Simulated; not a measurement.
The gradient vanishes at this geometry of [Mo(O)Cl3]+ (point group Cs).

```xyz
5

Mo     0.3344     0.0113     0.1321
O      1.6072    -0.6620    -0.6252
Cl     0.7203     1.0173     2.0350
Cl    -1.1166     0.9393    -1.4084
Cl    -1.5454    -1.3059    -0.1335
```
Charge +1, spin multiplicity 3.

**Question.** A frequency calculation with PBE0/def2-TZVP with def2 ECPs, unrestricted as run follows. What does it show?

**Answer.** Minimum. Harmonic wavenumbers (cm⁻¹): 58, 107, 148, 194, 242, 357, 400, 502, 1131. At this level the state lies 50.9 kcal/mol above the end found at multiplicity 1. At this point <S²> = 2.01. Spin–orbit coupling is left out, which matters for heavy atoms.
